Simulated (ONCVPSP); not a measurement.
# Au (Z = 79): ONCV pseudisation with PBEsol, scalar-relativistic reference atom.

ONCVPSP 4.0.1 input, shortened (lines: element, Z, core and valence counts, functional; n l f; lmax; l rc ep ncon nbas qcut; lloc lpopt rc5 dvloc0; l nproj debl; icmod fcfact rcfact), PBEsol, scalar-relativistic:

```
  Au 79.00   12    2  -116133      upf
    1    0    2.00
    2    0    2.00
    2    1    6.00
    3    0    2.00
    3    1    6.00
    3    2   10.00
    4    0    2.00
    4    1    6.00
    4    2   10.00
    4    3   14.00
    5    0    2.00
    5    1    6.00
    5    2   10.00
    6    0    0.50
    2
    0    1.70    0.00    4    9    3.20
    1    1.55    0.06    4    8    6.10
    2    1.50    0.00    3    7    7.40
    2    5    1.50    0.00
    0    2    1.40
    1    1    0.30
    2    0    3.50
    1    0.25    0.00
```

All-electron outer shells of the reference configuration (PBEsol, scalar-relativistic, ld1.x):

```tsv
shell	level (eV)	outermost node (bohr)	outermost maximum (bohr)
5p	-63.93	0.52	0.96
5d	-10.99	0.56	1.21
6s	-9.41	1.11	2.27
```

**Question.** Is a potential produced?

**Answer.** No. ONCVPSP 4.0.1 stopped with "optimize: ERROR ps0norm > uunorm, code will stop": the continuity conditions at rc already need more norm inside rc than the all-electron wave has, so norm conservation cannot be met. It happened in the s channel.

The ONCVPSP run behind this lasted 0.55 s of wall time on one thread (processor not recorded).
